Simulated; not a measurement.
Reactions of C₅H₁₂ (`CCCCC`).

Isolated molecules relaxed with PBE0-D4/def2-TZVP; ΔE leaves out vibrations. CBS: MP2 limit from def2 TZ/QZ plus the TZ coupled-cluster correction, frozen cores. This one scheme is used for every species. Functionals use def2-TZVPP. B3LYP here is the variant with VWN-RPA as its local correlation; programs differ in this. Elements past krypton have def2 core potentials. For Se, Te outer-core shells are correlated without core-valence functions, which leaves a few kJ/mol of doubt a bond. Scalar relativity is left out up to krypton. One conformer a species, not always the lowest.

```csv
reaction,ωB97M-V (kJ/mol),PBE-D4 (kJ/mol),HF/CBS(def2) (kJ/mol),B3LYP-D4 (kJ/mol),CCSD(T)/CBS(def2) (kJ/mol)
`CCCCC` + `CCCl` → `CCCCCCl` + `CC`,-4,-3,-3,-3,-3
`CCCCC` + `CO[SiH2][SeH]` → `CO[SiH2][Se]C` + `CCCC`,-1,-6,4,-5,-2
`CCCCC` + H₂Te → `CCC[TeH]` + `CC`,-2,-8,-1,-8,-10
`CCCCC` + `CCO` → `CCCOCC` + `CC`,26,25,19,22,30
```

Largest T1 diagnostic: 0.010, for H₂Te.

Wall times of runs on species here: PBE0-D4/def2-TZVP vibrational analysis (6 runs), 1.5 s to 3.1 min each. They ran on 2 to 4 threads of Arm Neoverse V1 (where recorded). Some shared hosts; development build.
